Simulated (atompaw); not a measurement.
Plane-wave convergence, PAW (atompaw) potential for iodine

iodine, PAW, made with atompaw 4.2.0.5 (LDA (PW92), scalar-relativistic). Core [Kr], reference 4d10 5s2 5p4.5 (charge +0.5). Waves: 5s (bound): rc 1.85 bohr; 5s channel at -0.25 Ry: rc 1.80 bohr; 5p (bound): rc 1.85 bohr; 5p channel at 2.1 Ry: rc 1.85 bohr; 4d (bound): rc 1.25 bohr; 4d channel at -0.6 Ry: rc 1.25 bohr. Local part: bessel scheme, radius 1.75 bohr. Core correction: smooth core density matched at 1.30 bohr. Augmentation charge: sinc compensation charge, radius 1.50 bohr; PAW radius 1.85 bohr; waves and projectors: custom rrkj vanderbiltortho.

The pseudo-atom Hamiltonian at the reference potential is diagonalised in spherical Bessel functions j_l(qr) that vanish at 20 bohr, with q² up to the cutoff. All-electron valence levels (Ry): 5s -1.6135, 5p -0.8276, 4d -4.0375.

Problem. How do the lowest levels (Ry) of each channel move with the cutoff, and are there ghosts?

Solution.

| cutoff (Ry) | s #1 | p #1 | p #2 | d #1 | d #2 | f #1 | f #2 | Σ f·Δε (mRy) |
| --- | --- | --- | --- | --- | --- | --- | --- | --- |
| 8 | -1.6061 | -0.8238 | -0.0857 | -0.5749 | -0.0221 | 0.0369 | 0.1456 | 34657.9 |
| 21 | -1.6133 | -0.8275 | -0.0861 | -2.6182 | -0.0530 | 0.0369 | 0.1455 | 14193.6 |
| 45 | -1.6136 | -0.8277 | -0.0862 | -3.9172 | -0.0756 | 0.0369 | 0.1455 | 1202.3 |
| 70 | -1.6136 | -0.8277 | -0.0862 | -4.0353 | -0.0834 | 0.0369 | 0.1455 | 21.1 |
| 120 | -1.6136 | -0.8277 | -0.0862 | -4.0372 | -0.0841 | 0.0369 | 0.1455 | 2.1 |
| 230 | -1.6136 | -0.8277 | -0.0862 | -4.0374 | -0.0841 | 0.0369 | 0.1455 | 0.2 |
| 400 | -1.6136 | -0.8277 | -0.0862 | -4.0374 | -0.0841 | 0.0369 | 0.1455 | 0.0 |

Result: no extra level below or beside the all-electron valence levels (s, p, d, f tested); 10 mRy is reached at 100 Ry and 1 mRy at 180 Ry.

The atompaw run behind this took 3.7 s of wall time on one thread (processor not recorded).
